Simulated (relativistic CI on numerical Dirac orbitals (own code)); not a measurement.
Calculated levels, Db⁴¹⁺

These numbers are calculated, not measured: Dirac-Coulomb-Breit CI, orbitals from a KLI potential per configuration, model QED (radiative potential, 1s self-energy scaled to tabulated hydrogen-like ionisation energies), unscaled Slater integrals (own radial code, finite nucleus).

Configuration list (outside the closed core [Kr] 4d10): 4f¹⁴5s²5p², 4f¹⁴5s5p³, 4f¹⁴5s²5p5d, 4f¹⁴5p⁴, 4f¹⁴5s²5d², 4f¹⁴5s²5p5f, 4f¹⁴5s5p²5d, 4f¹⁴5s²5p5g, 4f¹⁴5s²5f², 4f¹⁴5s5p²5f, 4f¹⁴5p²5d², 4f¹²5s²5p⁴, 4f¹⁴5s²5d5f, 4f¹⁴5s5p²5g, 4f¹⁴5p³5d, 4f¹⁴5s5p5d², 4f¹³5s²5p³, 4f¹⁴5s²5p6s, 4f¹³5s5p⁴, 4f¹⁴5s²5g², 4f¹⁴5s²5d6s, 4f¹⁴5p²5f², 4f¹⁴5s²5p6p, 4f¹⁴5s²5d5g, 4f¹⁴5p³5f, 4f¹⁴5s5p5d5f, 4f¹⁴5s²5f6s, 4f¹⁴5p³6s, 4f¹³5s5p³5d, 4f¹⁴5s5p5d6s, 4f¹³5s²5p5d², 4f¹⁴5s5p²6s, 4f¹³5s²5p²5d, 4f¹⁴5s²5p6d, 4f¹⁴5p²5g², 4f¹⁴5s²6s². Levels of other configurations are missing.

The lowest level is 4f¹⁴5s²5p² ³P0, with 68 % of that term; Hund's rules for 4f¹⁴5s²5p² give ³P with J = 0, in agreement.

```csv
No.,Configuration,Term,J,E (Ry),%,Next component (%),jj configuration (%)
1,4f¹⁴5s²5p²,³P,0,0.0000,68,32 ¹S,5p1/2^2 (100)
2,4f¹⁴5s²5p²,³P,1,12.4424,100,,5p1/2 5p3/2 (100)
3,4f¹⁴5s²5p²,¹D,2,12.6857,65,35 ³P,5p1/2 5p3/2 (100)
4,5s5p³(2P°),³P°,2,19.4915,48,26 ⁵S°,5s 5p3/2 (98)
5,5s5p³(2D°),³D°,1,20.3687,31,29 ¹P°,5s 5p3/2 (96)
6,4f¹⁴5s²5p5d,³F°,2,23.2340,75,20 ¹D°,5p1/2 5d3/2 (99)
7,4f¹⁴5s²5p5d,³D°,1,24.2725,50,30 ¹P°,5p1/2 5d3/2 (96)
8,4f¹⁴5s²5p²,³P,2,25.3243,65,34 ¹D,5p3/2^2 (99)
9,4f¹⁴5s²5p²,¹S,0,25.8688,68,31 ³P,5p3/2^2 (99)
10,4f¹⁴5s²5p5d,³P°,2,26.0360,47,34 ³D°,5p1/2 5d5/2 (98)
11,4f¹⁴5s²5p5d,³F°,3,26.0710,50,28 ¹F°,5p1/2 5d5/2 (99)
12,5s5p²(1S)<2S>5d,³D,1,30.3419,45,37 ⁵F,5s 5p1/2^2 5d3/2 (99)
13,5s5p²(1S)<2S>5d,³D,2,30.5632,30,18 ⁵F,5s 5p1/2^2 5d3/2 (98)
14,5s5p³(2D°),³D°,2,31.6339,50,47 ⁵S°,5s 5p1/2 5p3/2^2 (98)
15,5s5p³(2D°),³D°,3,32.2017,97,1 4f¹⁴5s²5p5d ³F°,5s 5p1/2 5p3/2^2 (97)
16,5s5p³(2P°),³P°,0,32.5172,97,3 4f¹⁴5s²5p5d ³P°,5s 5p1/2 5p3/2^2 (97)
17,5s5p²(1S)<2S>5d,³D,3,33.0011,36,19 ⁵D,5s 5p1/2^2 5d5/2 (98)
18,5s5p³(2P°),³P°,1,33.0177,39,22 ³D°,5s 5p1/2 5p3/2^2 (97)
19,5s5p³(2D°),¹D°,2,33.0851,72,15 ³D°,5s 5p1/2 5p3/2^2 (94)
20,5s5p³(4S°),³S°,1,33.1528,33,26 ³P°,5s 5p1/2 5p3/2^2 (98)
21,5s5p²(3P)<4P>5d,³F,2,33.4312,27,25 ³D,5s 5p1/2^2 5d5/2 (97)
22,4f¹⁴5s²5p5d,³D°,2,36.5606,50,23 ¹D°,5p3/2 5d3/2 (94)
23,4f¹⁴5s²5p5d,³P°,0,36.6772,96,3 4f¹⁴5s5p³ ³P°,5p3/2 5d3/2 (96)
24,4f¹⁴5s²5p5d,³F°,3,36.6934,48,35 ¹F°,5p3/2 5d3/2 (96)
25,4f¹⁴5s²5p5d,³P°,1,36.6958,56,36 ³D°,5p3/2 5d3/2 (96)
26,4f¹⁴5s²5p5d,³F°,4,38.2138,99,,5p3/2 5d5/2 (99)
27,4f¹⁴5s²5p5d,³P°,2,38.5604,44,40 ¹D°,5p3/2 5d5/2 (97)
28,4f¹⁴5s²5p5f,³G,3,39.0324,71,18 ¹F,5p1/2 5f5/2 (97)
29,4f¹⁴5s²5p5d,³D°,3,39.3197,61,37 ¹F°,5p3/2 5d5/2 (96)
30,4f¹⁴5s²5p5f,³F,2,39.4050,45,30 ¹D,5p1/2 5f5/2 (97)
31,4f¹⁴5s²5p5d,¹P°,1,39.4784,63,24 ³P°,5p3/2 5d5/2 (97)
32,4f¹⁴5s²5p5f,³D,3,39.9049,51,29 ³F,5p1/2 5f7/2 (97)
33,4f¹⁴5s²5p5f,³G,4,39.9053,42,30 ¹G,5p1/2 5f7/2 (97)
34,4f¹⁴5p⁴,³P,2,40.0998,61,29 ¹D,5p3/2^2 (90)
35,4f¹³5p³(2P°),³G,5,40.4540,52,24 ⁵F,4f7/2^7 5p3/2 (100)
36,4f¹³5p³(2P°),³D,2,40.5102,31,28 ¹D,4f7/2^7 5p3/2 (99)
37,4f¹⁴5p⁴,¹S,0,40.5775,58,32 ³P,5p3/2^2 (90)
38,4f¹³5p³(4S°),³F,3,40.6112,35,29 ³D,4f7/2^7 5p3/2 (99)
39,4f¹³5p³(2P°),³F,4,40.7392,50,18 ¹G,4f7/2^7 5p3/2 (100)
40,5s5p²(3P)<4P>5d,⁵D,0,42.1778,83,15 ³P,5s 5p1/2 5p3/2 5d3/2 (97)
41,5s5p²(3P)<4P>5d,⁵D,1,42.2063,44,18 ⁵F,5s 5p1/2 5p3/2 5d3/2 (83)
42,5s5p²(3P)<4P>5d,⁵F,2,42.2341,43,22 ³F,5s 5p1/2 5p3/2 5d3/2 (95)
43,4f¹³5p³(2P°),³D,1,42.2594,50,19 ⁵F,4f5/2^5 4f7/2^8 5p3/2 (83)
44,5s5p²(3P)<4P>5d,⁵F,3,42.4103,40,33 ³F,5s 5p1/2 5p3/2 5d3/2 (89)
45,4f¹³5p³(2P°),³G,4,42.4164,26,24 ¹G,4f5/2^5 4f7/2^8 5p3/2 (96)
```

Energies count from the lowest computed level; ° marks odd parity. Percentages are summed over parent terms; the parents shown are those of the largest component, closed shells are left out there, and <> holds an intermediate term. Filled j subshells are mostly left out of the jj labels.

The mean weight of the leading LS term, summed over parents, in these 45 levels is 55 %, and that of the leading jj configuration (from the same eigenvectors) 96 %, so jj coupling describes them better and the LS labels are nominal.

At this charge energies of transitions that change n are usually good to better than 1 %, and those within a shell (Δn = 0) to a few per cent.

LS names give the leading component of a level, which can be under half, so a name can repeat, a term be missing and a line seem to break the LS rules.

The run behind this took 5.5 s of wall time on one thread (processor not recorded).
